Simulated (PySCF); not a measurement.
**Spectroscopy problems**

All values are calculated (PySCF): geometry: GFN2-xTB, couplings computed with B3LYP/pcJ-1, shielding tensors at PBE0/pcSseg-1 (GIAO). A single conformation, in vacuum, non-relativistic, averaged over atoms made equivalent by symmetry, fast rotation or ring inversion.

Scale: 1H (σref 31.72) and 13C (σref 186.93) vs TMS (reference shieldings calculated alike). Multiplet labels drop J under 1 Hz and among equivalent protons, and merge close values. Unscaled 3J(H,H) run several per cent high. Where no couplings were computed, multiplicities follow the n + 1 count of equivalent neighbours, and m marks all less simple cases (inequivalent or close neighbours, rings, F or P nearby). Vicinal couplings that depend on rotamer populations or ring flexing (ring, CH–CH, X–H and H–F types) are those of the one conformer. Shifts are as computed. Against solution values, carbons near 30 ppm lie about +3 ppm off and those near 130 ppm about +5 ppm. Of 1211 compounds with measured shifts, 218 miss one by over three times the rms of a fit or turn the order of signals round; such compounds aren't used in these exercises.

(1) C3H4O2. 1H NMR (400 MHz, computed): δ 4.19 (m, 2H), 3.38 (m, 2H). 13C{1H} NMR (computed): δ 171.1 (C), 58.9 (CH2), 42.2 (CH2). Identify the compound.

(2) C10H7N. 1H NMR (400 MHz, computed): δ 7.90 (d, 1H), 7.88 (d, 1H), 7.60 (d, 1H), 7.54 (m, 1H), 7.06 (m, 1H), 3.61 (m, 2H). 13C{1H} NMR (computed): δ 155.3 (C), 150.4 (C), 146.3 (CH), 139.1 (CH), 137.7 (CH), 132.6 (CH), 130.0 (CH), 123.6 (C), 109.1 (C), 43.5 (CH2). Identify the compound.

## Answers

(1) 2-oxetanone (O=C1CCO1). The formula gives 2 degrees of unsaturation (1 ring in the answer). 3 carbon signals for 3 carbons: no two carbons are equivalent. Carbon types of the structure: 1 × C, 2 × CH2, which accounts for all hydrogens. δC 171.1: ester carbonyl carbon; it is a carbonyl in resonance with an O or N lone pair, the region of acids, esters and amides. δC 58.9: sp3 CH2 bonded to O; the inductive effect lowers its shielding. δC 42.2: sp3 CH2 α to a carbonyl; the adjacent C=O deshields it moderately. δH 4.19: hydrogen on an sp3 CH2 bonded to O; its carbon carries O, which withdraws density.

The data come from this structure; uniqueness wasn't tested.

(2) `c12c(C#N)cccc1CC=C2`. Rings plus π bonds: 8 (2 rings in the answer). 10 carbon signals for 10 carbons: no two carbons are equivalent. Carbon types of the structure: 4 × C, 5 × CH, 1 × CH2, which accounts for all hydrogens. δC 155.3, 150.4, 109.1: substituted aromatic carbon. δC 146.3, 139.1: alkene CH; an sp2 carbon of a C=C bond. δC 137.7, 132.6, 130.0: aromatic CH; the aromatic region. δC 123.6: nitrile carbon; this is the usual window of a C≡N carbon, which has no attached hydrogen.

The shifts were computed for this structure.

Wall times: B3LYP/pcJ-1 indirect spin-spin coupling (9 atoms), 17 s; PBE0/pcSseg-1 NMR shielding (2 runs, 9 to 18 atoms), 6 s to 2.8 min each. They ran on one thread of Intel Xeon at 2.5 GHz (where recorded). This isn't a like-for-like benchmark. Some hosts were shared with other jobs.
